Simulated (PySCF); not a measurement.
## Löwdin shares of the frontier orbitals

Species: C₃H₂F₂O₂.
Structure used (GFN2-xTB), in Å, numbered top down from 1:
```
atom  x, y, z in Å
O1     1.220    1.138   -1.101
C2     1.167    0.430   -0.166
F3     2.274    0.202    0.586
C4     0.015   -0.351    0.412
C5    -1.253   -0.159   -0.375
O6    -1.824   -0.925   -1.060
F7    -1.736    1.091   -0.192
H8     0.286   -1.410    0.429
H9    -0.135   -0.008    1.441
```

Theory: PySCF, TDDFT CAM-B3LYP/def2-SVPD, vertical, gas phase, core orbitals frozen in the response.

Kohn–Sham orbitals with the atoms that hold most of them (Löwdin shares over 4%, at most four atoms; ? is withheld):

```tsv
orbital	ε (eV)	atoms
HOMO-3	-13.20	O1 39%, F3 18%, C2 14%, O6 11%
HOMO-2	-13.09	O6 37%, F7 23%, O1 14%, C5 13%
HOMO-1	-11.48	?
HOMO	-11.35	O6 68%, F7 10%, C5 10%, C4 8%
LUMO	-0.16	?
LUMO+1	-0.08	C2 32%, O1 27%, C4 10%, F3 7%
LUMO+2	0.73	C2 21%, C4 18%, C5 16%, H8 10%
```

(1) Give the leading atoms of the LUMO.

(2) Which atoms hold the HOMO-1, and with what shares?

(3) How does S1 compare with the orbital gap of 11.19 eV?

(4) One configuration dominates each of S1, S2, S3 and S4. Which, and how do the shares of the two leading atoms of either orbital change from the occupied to the empty one?

Results:

(1) C5 (bonded to C, F and O) 32%; O6 (bonded to C) 26%; C2 (bonded to C, F and O) 10%; C4 (bonded to 2 C and 2 H) 9%. By element: carbon 51%, oxygen 26% or more.

(2) O1 (bonded to C) 66%; F3 (bonded to C) 11%; C2 (bonded to C, F and O) 9%; C4 (bonded to 2 C and 2 H) 9%. By element: oxygen 66% or more, carbon 18% or more, fluorine 11% or more.

(3) S1 is at 5.98 eV (f = 0.0008), 5.20 eV below the gap, made of HOMO→LUMO (81%), HOMO→LUMO+1 (16%). Without the coupling terms of the response equations the lowest excitation would equal the gap.

(4) 
- S1 (5.98 eV, f 0.0008), HOMO→LUMO (81%): O6 68% → 26%, F7 10% → at most 9%, C5 10% → 32%; low, almost dark, from the terminal oxygen into the C=O bond, the pattern of n→π*
- S2 (6.16 eV, f 0.0006), HOMO-1→LUMO+1 (77%): O1 66% → 27%, F3 11% → 7%, C2 9% → 32%
- S3 (8.09 eV, f 0.022), HOMO-1→LUMO (77%): O1 66% → at most 9%, F3 11% → at most 9%, C5 at most 5% → 32%, O6 at most 5% → 26%
- S4 (8.20 eV, f 0.0037), HOMO→LUMO+1 (77%): O6 68% → at most 8%, F7 10% → at most 8%, C2 at most 5% → 32%, O1 at most 5% → 27%

Löwdin shares depend on the basis, the more so with diffuse functions.

One conformer stands for the species.

The TDDFT CAM-B3LYP/def2-SVPD run behind this (9 atoms in its input) took 56 s of wall time on one thread (processor not recorded).
